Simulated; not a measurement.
`C[Si]1(Cl)[SiH2][SiH2]1` + `C[NH][ZnH]` → `C[N](C)[ZnH]` + `Cl[SiH]1[SiH2][SiH2]1`  (substitution at a C–Si bond)

Gas-phase electronic energies from the program, PBE0-D4/def2-TZVP geometries. CCSD(T)/CBS adds triple-zeta CCSD(T) − MP2 to the extrapolated MP2 energy (def2 sets, frozen cores). DFT in def2-TZVPP. B3LYP here is the variant with VWN-RPA as its local correlation; programs differ in this. Scalar relativity is left out up to krypton.

`C[Si]1(Cl)[SiH2][SiH2]1`:

```xyz
12

C     0.892   -1.239    1.373
Si    0.712    0.169    0.167
Cl    2.458    1.262    0.033
Si   -1.281    1.348   -0.037
Si   -0.531   -0.035   -1.787
H     1.686   -1.917    1.052
H     1.129   -0.859    2.369
H    -0.045   -1.799    1.426
H    -2.457    0.909    0.759
H    -1.257    2.815   -0.260
H    -1.260   -1.297   -2.079
H    -0.045    0.643   -3.015
```

`C[NH][ZnH]`:

```xyz
8

C     0.496    0.761    0.595
N     0.334   -0.432   -0.202
Zn   -1.178   -1.083   -0.952
H     1.188    1.485    0.142
H    -0.460    1.278    0.714
H     0.864    0.549    1.609
H     1.205   -0.924   -0.324
H    -2.448   -1.634   -1.583
```

`C[N](C)[ZnH]`:

Cartesian coordinates in Å:
```
C 0.804 0.632 -0.831
N -0.047 -0.229 -0.057
C -0.583 0.435 1.099
Zn -0.405 -1.954 -0.490
H 1.206 0.116 -1.708
H 0.267 1.524 -1.196
H 1.664 0.997 -0.245
H -1.185 1.318 0.826
H -1.228 -0.230 1.680
H 0.212 0.791 1.776
H -0.705 -3.400 -0.853
```

`Cl[SiH]1[SiH2][SiH2]1`:

Cartesian coordinates in Å:
```
Cl 2.619 -1.476 0.090
Si 0.924 -0.606 -0.680
Si -1.123 -0.671 0.413
Si 0.032 1.361 0.169
H 0.884 -0.763 -2.155
H -1.149 -1.171 1.811
H -2.360 -0.992 -0.341
H 0.586 1.881 1.444
H -0.414 2.437 -0.751
```

(1) Is it downhill or uphill in electronic energy at CCSD(T)/CBS, and by how much? (Best estimate.)

(2) What do these levels give: r2SCAN-D4, B3LYP-D4, ωB97X-V, ωB97M-V, B2PLYP, PBE, HF/def2-TZVPP, MP2/def2-TZVPP, SCS-MP2/def2-QZVPP, HF/CBS(def2), MP2/CBS(def2), CCSD/CBS(def2)? (Best estimate.)

Largest T1 diagnostic among the species: 0.015.

Results:

(1) The program gave: Uphill: ΔE = +18.9 kcal/mol.

(2) Computed: r2SCAN-D4 18.7, B3LYP-D4 18.0, ωB97X-V 18.1, ωB97M-V 19.0, B2PLYP 18.2, PBE 17.7, HF/def2-TZVPP 17.5, MP2/def2-TZVPP 19.2, SCS-MP2/def2-QZVPP 18.7, HF/CBS(def2) 17.5, MP2/CBS(def2) 20.0, CCSD/CBS(def2) 18.9 kcal/mol.

Wall times of runs on species here (8 to 12 atoms): PBE0-D4/def2-TZVPP single point (4 runs), 1.6 to 4.7 s each; B3LYP-D4/def2-TZVPP single point (4 runs), 2.5 to 7 s each; B97M-V/def2-TZVPP single point (3 runs), 4.1 to 14 s each; wB97M-V/def2-TZVPP single point (4 runs), 5.5 to 18 s each; PBE0-D4/def2-TZVP relaxation (4 runs), 12 to 46 s each; PBE0-D4/def2-TZVP vibrational analysis (3 runs), 59 s to 2.7 min each. They ran on 2 to 4 threads of various AMD EPYC, Arm Neoverse and Intel Xeon processors. The hosts were shared with other jobs. The program was a development build.
